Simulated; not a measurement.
Reactions of `[CH3][AlH][TeH]`.

Isolated molecules relaxed with PBE0-D4/def2-TZVP; ΔE leaves out vibrations. CCSD(T)/CBS is the MP2 limit (def2-TZVPP, def2-QZVPP) plus CCSD(T) − MP2 in def2-TZVPP, frozen cores. This one scheme is used for every species. Functionals use def2-TZVPP. B3LYP here is the variant with VWN-RPA as its local correlation; programs differ in this. Elements past krypton have def2 core potentials. For Br, Ge, Sn, Te outer-core shells are correlated without core-valence functions, which leaves a few kJ/mol of doubt a bond. Scalar relativity is left out up to krypton. Each species was taken in one conformer, which may not be the lowest. Close contacts that the SMILES don't draw, and that count in the energies: Te···Al 2.86 Å in `[CH3][AlH][CH2][TeH]`.

```json
{"reaction": "`[CH3][AlH][TeH]` + acetylene → `C#C[TeH]` + `[CH3][AlH2]`", "PBE0-D4 (kJ/mol)": "159", "MP2/CBS(def2) (kJ/mol)": "160", "B2PLYP (kJ/mol)": "153", "B3LYP-D4 (kJ/mol)": "151"}
{"reaction": "`[CH3][AlH][TeH]` + `CCCCC` → `C[CH2][AlH][TeH]` + `CCCC`", "PBE0-D4 (kJ/mol)": "11", "MP2/CBS(def2) (kJ/mol)": "12", "B2PLYP (kJ/mol)": "12", "B3LYP-D4 (kJ/mol)": "11"}
{"reaction": "`[CH3][AlH][TeH]` + `[SiH3][CH2][GeH2][SH]` → `[SiH3][CH2][AlH][TeH]` + `[CH3][GeH2][SH]`", "PBE0-D4 (kJ/mol)": "-9", "MP2/CBS(def2) (kJ/mol)": "-8", "B2PLYP (kJ/mol)": "-9", "B3LYP-D4 (kJ/mol)": "-8"}
{"reaction": "`[CH3][AlH][TeH]` + `Cl[C]1=[CH][AlH]1` → `[CH3][AlH][Cl]` + `[TeH][C]1=[CH][AlH]1`", "PBE0-D4 (kJ/mol)": "-68", "MP2/CBS(def2) (kJ/mol)": "-83", "B2PLYP (kJ/mol)": "-79", "B3LYP-D4 (kJ/mol)": "-78"}
{"reaction": "`[CH3][AlH][TeH]` + `O[SiH2]C[TeH]` → `O[SiH2][TeH]` + `[CH3][AlH][CH2][TeH]`", "PBE0-D4 (kJ/mol)": "47", "MP2/CBS(def2) (kJ/mol)": "49", "B2PLYP (kJ/mol)": "52", "B3LYP-D4 (kJ/mol)": "50"}
{"reaction": "`[CH3][AlH][TeH]` + `CCBC(=O)O` → `CC[BH][AlH][CH3]` + `O=C(O)[TeH]`", "PBE0-D4 (kJ/mol)": "202", "MP2/CBS(def2) (kJ/mol)": "211", "B2PLYP (kJ/mol)": "204", "B3LYP-D4 (kJ/mol)": "199"}
{"reaction": "`[CH3][AlH][TeH]` + `[SiH3][SnH3]` → `[CH3][AlH][SiH2][SnH3]` + H₂Te", "PBE0-D4 (kJ/mol)": "108", "MP2/CBS(def2) (kJ/mol)": "128", "B2PLYP (kJ/mol)": "117", "B3LYP-D4 (kJ/mol)": "111"}
{"reaction": "`[CH3][AlH][TeH]` + `C=CCF` → `FC[TeH]` + `C=[CH][AlH][CH3]`", "PBE0-D4 (kJ/mol)": "147", "MP2/CBS(def2) (kJ/mol)": "143", "B2PLYP (kJ/mol)": "139", "B3LYP-D4 (kJ/mol)": "135"}
{"reaction": "`[CH3][AlH][TeH]` + `C=C(N)Br` → `C=C(N)[TeH]` + `[CH3][AlH][Br]`", "PBE0-D4 (kJ/mol)": "-56", "MP2/CBS(def2) (kJ/mol)": "-66", "B2PLYP (kJ/mol)": "-63", "B3LYP-D4 (kJ/mol)": "-63"}
{"reaction": "`[CH3][AlH][TeH]` + `O=C([SiH3])S` → `[CH3][AlH][C](=O)S` + `[SiH3][TeH]`", "PBE0-D4 (kJ/mol)": "59", "MP2/CBS(def2) (kJ/mol)": "60", "B2PLYP (kJ/mol)": "60", "B3LYP-D4 (kJ/mol)": "57"}
```

Q: Give the CCSD(T)/CBS values in the same order. (Best estimate.)

A: Computed: 158, 12, -8, -80, 50, 205, 115, 140, -66, 58 kJ/mol.

Largest T1 diagnostic: 0.017, for `O=C([SiH3])S`.

Wall-clock times of runs on species here (3 to 17 atoms): PBE0-D4/def2-TZVPP single point (31 runs), 0.25 to 5.5 s each on 2 to 4 threads, plus one NVIDIA H100 GPU for one of the runs; B3LYP-D4/def2-TZVPP single point (31 runs), 0.35 to 7.5 s each on 2 to 4 threads, plus one NVIDIA H100 GPU for one of the runs; CCSD(T)/def2-QZVPP single point (6 runs), 3 s to 6.2 min each on 2 threads, plus one NVIDIA H100 GPU for 3 of the runs; PBE0-D4/def2-TZVP relaxation (31 runs), 1.4 to 93 s each on 2 to 4 threads, plus one NVIDIA H100 GPU for one of the runs; CCSD(T)/def2-TZVPP single point (31 runs), 0.75 s to 19 min each on 2 to 4 threads, plus one NVIDIA H100 GPU for 5 of the runs; PBE0-D4/def2-TZVP vibrational analysis (20 runs), 1.5 s to 3.1 min each on 2 threads. They ran on various AMD EPYC, Arm Neoverse and Intel Xeon processors (where recorded). Some hosts and some GPUs were shared, and the program was a development build.
